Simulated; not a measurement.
Fr, 87 electrons, occupied as [Rn] 7p1 (not the ground configuration).

Calculated with a radial shooting solver on a logarithmic mesh with Libxc functionals: non-relativistic Kohn-Sham, PBE, spin-polarised, spherical densities, point nucleus; open shells are filled with parallel spins first (spin-orbit coupling, left out, can overturn this in heavy ions); relativity is left out, which matters for an element this heavy.

Energy parts (eV):
part                       energy
total                  -611702.17
kinetic                 611570.24
electron-nucleus      -1452834.05
Hartree                 240396.68
exchange-correlation    -10835.04

Orbitals (lengths in bohr, moments of r in powers of bohr):
orbital	occ.	eigenvalue (eV)	<1/r>	<r^4>	<r>
1s up	1	-89399.82	86.44	4.108e-07	0.01739
1s down	1	-89399.82	86.44	4.108e-07	0.01739
2s up	1	-15293.95	20.44	0.00006495	0.07294
2s down	1	-15293.95	20.44	0.00006495	0.07294
2p up	3	-14764.16	20.49	0.00004041	0.06155
2p down	3	-14764.16	20.49	0.00004041	0.06155
3s up	1	-3756.732	8.002	0.002132	0.1825
3s down	1	-3756.732	8.002	0.002132	0.1825
3p up	3	-3501.107	7.963	0.001862	0.1733
3p down	3	-3501.107	7.963	0.001862	0.1733
3d up	5	-3023.794	7.907	0.001206	0.1506
3d down	5	-3023.794	7.907	0.001206	0.1506
4s up	1	-896.5140	3.575	0.04343	0.3940
4s down	1	-896.5130	3.575	0.04343	0.3940
4p up	3	-781.3281	3.495	0.04543	0.3949
4p down	3	-781.3270	3.495	0.04543	0.3949
4d up	5	-567.5377	3.333	0.04940	0.3944
4d down	5	-567.5365	3.333	0.04940	0.3944
4f up	7	-274.1947	3.064	0.05827	0.3897
4f down	7	-274.1935	3.064	0.05827	0.3897
5s up	1	-178.3054	1.600	0.8748	0.8397
5s down	1	-178.3026	1.600	0.8748	0.8397
5p up	3	-136.4052	1.505	1.114	0.8851
5p down	3	-136.4023	1.505	1.114	0.8851
5d up	5	-65.1991	1.283	2.189	1.021
5d down	5	-65.1947	1.283	2.189	1.021
6s up	1	-23.7502	0.6446	28.42	1.983
6s down	1	-23.7275	0.6449	28.35	1.982
6p up	3	-13.5706	0.5522	55.00	2.300
6p down	3	-13.5384	0.5527	54.70	2.297
7p up	1	-1.3995	0.1496	7503	7.964

The highest occupied level is 7p up at -1.399 eV. Spin moment in Bohr magnetons: 1. Summed over all electrons, <r^2> = 140.5 bohr^2, which gives a Langevin (diamagnetic) susceptibility term of -111 x 10^-6 cm^3/mol. Virial ratio -V/T = 2.00022. The density falls to 0.001 e/bohr^3 at r = 4.42 bohr. The spin density at the nucleus is -0.04285 e/bohr^3 (1s -0.00266, 2s 0.00038, 3s 0.00067, 4s -0.00005, 5s 0.00151, 6s -0.04269).

Time and hardware: the run behind this took 0.25 s of wall time on one thread (processor not recorded).
